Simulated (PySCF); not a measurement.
A side-by-side comparison of computed properties.

First species: C₃H₆Cl₂OSi.
Cartesian coordinates in Å at the GFN2-xTB level; atoms count from 1:
```xyz
13
C3H6Cl2OSi angstrom
C     -1.4583    0.8549    0.0213
C     -0.8729   -0.5103   -0.2433
Cl    -1.7308   -1.2706   -1.6234
Cl    -1.1313   -1.5562    1.1933
Si     1.0132   -0.5929   -0.6135
C      1.9043    0.2596    0.8707
O      1.4256    1.1532    1.5176
H     -1.3382    1.4799   -0.8614
H     -0.9313    1.3155    0.8547
H     -2.5180    0.7878    0.2624
H      1.2943    0.1710   -1.8283
H      1.4128   -1.9931   -0.6816
H      2.9262   -0.0982    1.1138
```

Second species: C4H7ClSSi2.
InChI=1S/C4H7ClSSi2/c1-2-4(7)3-6-8-5/h1,3H,8H2,7H3/b4-3-

Levels: CAM-B3LYP/def2-SVPD for dipole moment, HOMO energy, LUMO energy, HOMO–LUMO gap, static isotropic polarisability and electronic spatial extent ⟨r²⟩ about the centre of nuclear charge; TDDFT CAM-B3LYP/def2-SVPD for lowest singlet excitation; TDA CAM-B3LYP/def2-SVPD for lowest triplet excitation (Tamm–Dancoff); GFN2-xTB for rotational constant A and rotational constant C. Geometries: GFN2-xTB. Each structure is a single optimised conformer of the isolated species, non-relativistic unless stated. Electronic properties by PySCF.

The conformers computed, where there is a choice (atom-mapped SMILES and torsion angles):
- `[CH3:1][C:2]([Cl:3])([Cl:4])[SiH2:5][CH:6]=[O:7]`: C1–C2–Si5–C6 55°, C2–Si5–C6–O7 -30°
- `[CH:1]#[C:2]/[C:3]([SiH3:4])=[CH:5]/[S:6][SiH2:7][Cl:8]`: C3–C5–S6–Si7 180°, C5–S6–Si7–Cl8 179°

Task: Which has the higher dipole moment?

Result: The first: 2.12 D against 1.45 D, a difference of 0.67 D.

Task: Which has the higher HOMO energy?

Result: The second: -7.72 eV against -8.81 eV, a difference of 1.09 eV.

Task: Which of the two has the higher HOMO–LUMO gap, and by how much?

Result: The first: 7.96 eV against 7.40 eV, a difference of 0.56 eV.

Task: Which of the two has the higher T1 energy, and by how much?

Result: The second: 2.99 eV against 2.54 eV, a difference of 0.45 eV.

Task: Which has the higher static isotropic polarisability?

Result: The second: 141.9 au against 92.2 au, a difference of 49.7 au.

Task: Which has the higher rotational constant A?

Result: The second: 2.432 GHz against 2.101 GHz, a difference of 0.331 GHz.

Task: Which has the higher S1 energy?

Result: The second: 4.79 eV against 3.21 eV, a difference of 1.58 eV.

Task: Which has the higher ⟨r²⟩?

Result: The second: 2958 bohr² against 1350 bohr², a difference of 1608 bohr².

On the first: The polarisability is 13.66 Å³ as a volume (1 au = 0.148185 Å³), or 1.15 au for each of the 80 electrons. The principal polarisabilities are 84.5, 89.9 and 102.1 au; their mean is the isotropic value.

On the second: The principal polarisabilities are 92.4, 126.2 and 207.1 au; their mean is the isotropic value. No computed singlet falls in the visible range (750 to 380 nm, 1.65 to 3.26 eV); S1 lies 1.53 eV above its blue end.

Cost: of two timed runs behind this (TDDFT CAM-B3LYP/def2-SVPD; inputs of 13 to 15 atoms), the shorter took 51 s of wall time and the longer 1.9 min, on one thread of Arm Neoverse N1 or Arm Neoverse V1. The hosts were shared with other jobs, which can slow a run.
